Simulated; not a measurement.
Job for the program: R-CCSD(T)/def2-SVP on H6InN (SMILES N.[InH3]), a point of a bond scan (R = 1.741 Å). Elements past Kr take the def2 small-core potentials; no spin–orbit coupling. The run froze 10 orbitals, filled d shells among them.

Input:
```yaml
crystal:
  periodic: [false, false, false]
  atoms:
    - {symbol: In, position_ang: [-0.31955275, -0.04954558, 0.23611155]}
    - {symbol: H, position_ang: [0.53990226, -0.80253551, 1.55008233]}
    - {symbol: H, position_ang: [-0.72353603, 1.64023886, 0.35273930]}
    - {symbol: H, position_ang: [-1.21100691, -1.05393768, -0.87234772]}
    - {symbol: N, position_ang: [1.61916781, 0.25104651, -1.19637280]}
    - {symbol: H, position_ang: [1.35600044, 0.69551979, -2.06912962]}
    - {symbol: H, position_ang: [2.04781425, -0.64205645, -1.41350722]}
    - {symbol: H, position_ang: [2.31473594, 0.83317866, -0.74269321]}
basis:
  gaussian:
    orbitals: def2-SVP
    pivot_positions_ang: [[-0.31955275, -0.04954558, 0.23611155], [0.53990226, -0.80253551, 1.55008233], [-0.72353603, 1.64023886, 0.35273930], [-1.21100691, -1.05393768, -0.87234772], [1.61916781, 0.25104651, -1.19637280], [1.35600044, 0.69551979, -2.06912962], [2.04781425, -0.64205645, -1.41350722], [2.31473594, 0.83317866, -0.74269321]]
magnetization: {spin_polarized: false}
correlation: {method: ccsd_t, electrons: outside_noble_gas}
scf: {lower_state_search: off}
output: {orbitals: {seedname: ./end}}
```

The head of its log:

```
WARN dft: RAYON_NUM_THREADS=1 ignored (pool sized by the plan → 1); use --threads N
Functional definition: HF
these checks for a lower state are left out or cut short: stability, starts, cluster_reference, orbital_swaps, neighbouring_geometries, increment
integrals: 0.05 GiB planned
846 factors; integrals over basis functions are off by at most 3.5e-4 eV
mean field: 0.15 GiB planned
mean field evaluation 1: about -6722.0313 eV, gradient 2.4e1 eV
mean field evaluation 2: about -6722.0912 eV, gradient 2.4e1 eV
mean field evaluation 4: about -6723.5069 eV, gradient 2.2e0 eV
mean field evaluation 8: about -6723.5251 eV, gradient 1.7e-4 eV
mean field -6723.52509124 eV, -247.0849897341 hartree, gradient 8.0e-6 eV, S^2 0.000000; 0 other end points of the search recorded, 0 dependent functions left out
10 core orbitals not correlated, not the lowest: weight in the atoms' cores, before any rotation towards them, 0.987 or more for the frozen orbitals, at most 0.008 for the correlated occupied ones
reference -6723.52509124 eV, -247.0849897341 hartree; 7, 7 occupied and 53, 53 virtual orbitals, 846 factors
```

**Question.** Predict the final total energy.

**Answer.** -247.3902 hartree (reference determinant -247.0850, T1 diagnostic 0.009).
